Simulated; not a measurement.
Results of a calculation; reference values are marked as such.
Ra72+, 16 electrons, occupied as [Ne] 3s2 3p4.

Level of theory: Dirac Kohn-Sham, LB94 model potential, spin-unpolarised, spherical densities, finite nucleus; open shells fill j = l - 1/2 first; Fermi nuclear charge, rms radius 5.7211 fm (a radial shooting solver on a logarithmic mesh with Libxc functionals).

Energy parts (hartree):
part                   energy
kinetic            23356.8836
electron-nucleus  -43392.6513
Hartree             1637.4582
(The LB94 potential has no energy functional, so no total or exchange-correlation energy is given.)

Orbitals (lengths in bohr, moments of r in powers of bohr; r(90%) holds 90 % of the orbital's charge):
orbital,occ.,eigenvalue (hartree),<r^2>,r(90%),<1/r>,<r^4>,small-component weight
1s1/2,2,-4064.953,0.0002955,0.0268,113.5,2.460e-07,1.15e-01
2s1/2,2,-931.2783,0.004298,0.0941,28.73,0.00003252,2.73e-02
2p1/2,2,-908.5903,0.002978,0.0818,28.67,0.00001869,2.74e-02
2p3/2,4,-792.6777,0.004091,0.0940,21.90,0.00003244,2.37e-02
3s1/2,2,-371.7733,0.02487,0.216,11.29,0.0009169,1.06e-02
3p1/2,2,-363.3361,0.02200,0.206,11.23,0.0007510,1.06e-02
3p3/2,2,-332.3475,0.02664,0.225,9.357,0.001078,9.56e-03

The highest occupied level is 3p3/2 at -9043.6 eV. Summed over all electrons, <r^2> = 0.1785 bohr^2, which gives a Langevin (diamagnetic) susceptibility term of -0.141 x 10^-6 cm^3/mol.

Time and hardware: the run behind this needed 0.09 s of wall time on one thread (processor not recorded).
